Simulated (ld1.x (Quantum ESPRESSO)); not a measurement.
**radon (Rn) TM: all-electron and pseudo phase curves**

```json
{
  "Element": "radon (Rn)",
  "Generator": "ld1.x (Quantum ESPRESSO) 7.5",
  "Type": "norm-conserving Troullier–Martins (Kleinman–Bylander form)",
  "Functional": "LDA (PZ)",
  "Relativity": "non-relativistic",
  "Frozen core": "[Xe] 4f14",
  "Valence charge": "18",
  "Reference configuration": "5d10 6s2 6p6",
  "Partial waves": "6p (bound): rc 1.90 bohr; 5d (bound): rc 1.60 bohr; 6s (bound): rc 1.45 bohr",
  "Local potential": "the s channel",
  "Core correction": "none"
}
```

The phase is arctan(r·u′/u) with u = r·R(r), unwrapped; energies in Ry, scanned from -6 to 5 Ry. A pole is an energy at which the radial function vanishes at the test radius. The pseudo phase is shifted by a multiple of π to meet the all-electron one at the reference energy, and phase errors are pseudo minus all-electron; the curves can meet again beyond the range given. Levels narrower than the energy grid can be missing from the lists of poles.

| channel | radius (bohr) | reference energy (Ry) | poles, all-electron | poles, pseudo | unbroken range about the reference energy with phases within 0.05 rad | phase error 1 Ry above the reference energy (rad) |
| --- | --- | --- | --- | --- | --- | --- |
| s | 2.04 | -1.25 | 2.67 | 0.15, 4.35 | below -0.4 | -0.078 |
| p | 2.04 | -0.59 | 4.45 | 4.91 | the whole range | +0.003 |
| d | 2.04 | -3.82 | -3.55 | -3.55 | below 0.0 | +0.005 |

Note: ghost state, extra bound levels that the all-electron valence spectrum of the same l lacks: p at -908.3 eV. A true bound ghost makes a file unfit for plane-wave use.

Phases in the d channel:

| E (Ry) | all-electron | pseudo |
| --- | --- | --- |
| -6.00 | 1.328 | 1.330 |
| -5.74 | 1.315 | 1.318 |
| -5.48 | 1.299 | 1.302 |
| -5.22 | 1.278 | 1.282 |
| -4.96 | 1.247 | 1.251 |
| -4.70 | 1.195 | 1.200 |
| -4.44 | 1.086 | 1.093 |
| -4.18 | 0.689 | 0.704 |
| -3.92 | -1.012 | -1.010 |
| -3.66 | -1.504 | -1.503 |
| -3.40 | -1.629 | -1.626 |
| -3.14 | -1.687 | -1.683 |
| -2.88 | -1.723 | -1.718 |
| -2.62 | -1.750 | -1.744 |
| -2.36 | -1.772 | -1.764 |
| -2.10 | -1.792 | -1.782 |
| -1.84 | -1.811 | -1.800 |
| -1.58 | -1.830 | -1.816 |
| -1.32 | -1.850 | -1.833 |
| -1.06 | -1.871 | -1.850 |
| -0.80 | -1.894 | -1.869 |
| -0.54 | -1.920 | -1.889 |
| -0.28 | -1.950 | -1.912 |
| -0.02 | -1.985 | -1.937 |
| 0.24 | -2.027 | -1.966 |
| 0.50 | -2.078 | -1.999 |
| 0.76 | -2.143 | -2.038 |
| 1.02 | -2.226 | -2.085 |
| 1.28 | -2.337 | -2.143 |
| 1.54 | -2.487 | -2.215 |
| 1.80 | -2.692 | -2.305 |
| 2.06 | -2.961 | -2.423 |
| 2.32 | -3.274 | -2.575 |
| 2.58 | -3.581 | -2.770 |
| 2.84 | -3.834 | -3.009 |
| 3.10 | -4.024 | -3.274 |
| 3.36 | -4.163 | -3.532 |
| 3.62 | -4.266 | -3.754 |
| 3.88 | -4.344 | -3.930 |
| 4.14 | -4.405 | -4.067 |
| 4.40 | -4.453 | -4.172 |
| 4.66 | -4.492 | -4.254 |
| 4.92 | -4.525 | -4.319 |

The run behind this took 1.6 s of wall time on one thread (processor not recorded).
